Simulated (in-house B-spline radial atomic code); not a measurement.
**Ionising Cm⁵⁺ with different functionals**

Computed with a B-spline radial code for spherical atoms: scalar-relativistic (spin-free X2C) Hamiltonian, Fermi nucleus of rms radius 5.81532 fm, spin-polarised at highest spin, spherical fractional occupations for the functionals, the average over the highest-spin determinants for Hartree-Fock. The ionisation energy is the difference of two self-consistent energies, [Rn] 5f5 → [Rn] 5f4, without Breit or QED terms; ε is the level of the shell that loses the electron (its least bound occupied spin orbital). There is no spin-orbit coupling in this Hamiltonian.

Hybrids are left out here: with spherical fractional occupations of an open shell their exact exchange keeps a self-interaction that integer-occupation calculations don't have.

| method | rung | ΔSCF (eV) | -ε(5f) (eV) |
| --- | --- | --- | --- |
| Hartree-Fock | Hartree-Fock | 70.79 | 72.91 |
| LDA VWN5 | LDA | 72.99 | 64.25 |
| LDA PW92 | LDA | 72.98 | 64.24 |
| LDA exchange-only | LDA | 71.29 | 62.59 |
| PBE | GGA | 72.83 | 64.09 |
| PBEsol | GGA | 72.84 | 64.10 |
| BLYP | GGA | 72.50 | 63.76 |
| RPBE | GGA | 72.80 | 64.06 |
| PW91 | GGA | 72.89 | 64.15 |
| BP86 | GGA | 72.87 | 64.13 |
| AM05 | GGA | 72.86 | 64.11 |
| OLYP | GGA | 73.41 | 64.63 |
| TPSS | meta-GGA | 72.77 | 64.03 |
| SCAN | meta-GGA | 72.77 | 64.06 |
| r2SCAN | meta-GGA | 73.04 | 64.34 |
| revTPSS | meta-GGA | 72.79 | 64.05 |

(1) How do they compare with the NIST value?

Answers

(1) NIST lists 69 eV ± 2 (tabulated theory, ground level to ground level). Errors run from +1.69 to +4.31 eV. The correlated functionals all miss on the same side by more than they spread, so the cause is common to them (spin-orbit coupling, Breit-QED terms, multiplet and fine-structure energies, or a listed next ion that isn't the cheapest removal here) and closeness doesn't rank the functionals. Hartree-Fock also lacks correlation.

Time and hardware: 16 timed runs behind this took 0.31 to 0.58 s of wall time each (median 0.35 s), on one thread (processor not recorded).
